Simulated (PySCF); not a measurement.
**CmC: energy against distance**

Set-up: Cm ANO-RCC-VDZP, C ANO-RCC-VDZP; spin-free X2C with a Gaussian nucleus (PySCF 2.14). Energies in eV from Cm (5f7 6d1 7s2) + C in their ground configurations at the same level. State: 2S+1 = 11, about 7.1 electrons in the 5f shell (Mulliken).

All columns are TPSSh. A positive dipole means Cm(−)C(+).

```tsv
R (Å)	E (eV)	μ (D)	Mulliken charge on Cm (basis-dependent)	HOMO (eV)	LUMO (eV)	Mayer bond order	⟨S²⟩
1.767	-2.382	-2.85	0.35	-4.02	-3.70	2.48	30.01
1.849	-3.117	-3.44	0.37	-4.05	-3.24	2.39	30.01
1.932	-3.544	-3.97	0.39	-4.09	-2.86	2.32	30.01
1.993	-3.708	-4.34	0.40	-4.12	-2.62	2.27	30.01
2.055	-3.766	-4.67	0.41	-4.15	-2.51	2.23	30.02
2.117	-3.740	-4.98	0.42	-3.97	-2.58	2.20	30.02
2.199	-3.604	-5.35	0.43	-3.72	-2.68	2.16	30.02
2.302	-3.320	-5.75	0.44	-3.46	-2.78	2.11	30.03
2.425	-2.882	-6.15	0.45	-3.16	-2.88	2.05	30.03
2.589	-2.277	-6.36	0.48	-2.30	-2.84	1.65	30.03
```

A fit through these points gives, at Re = 2.064 Å, μ = -4.72 D and dμ/dR = -5.14 D/Å; the reduced mass is 11.44 u.

Problem. How strong is the fundamental in the double-harmonic approximation, I = 42.26·(dμ/dR)²/μred km/mol?

Solution. I = 42.26·(-5.14)²/11.44 = 97.6 km/mol at TPSSh.

These are scalar-relativistic numbers at best; spin–orbit coupling would shift them, the dissociation energy most. The state is the lowest single determinant that the PBE0 search found; with open d or f shells the true ground state can be another one.

At some distances an empty level lies below a filled one, because the occupation is held.
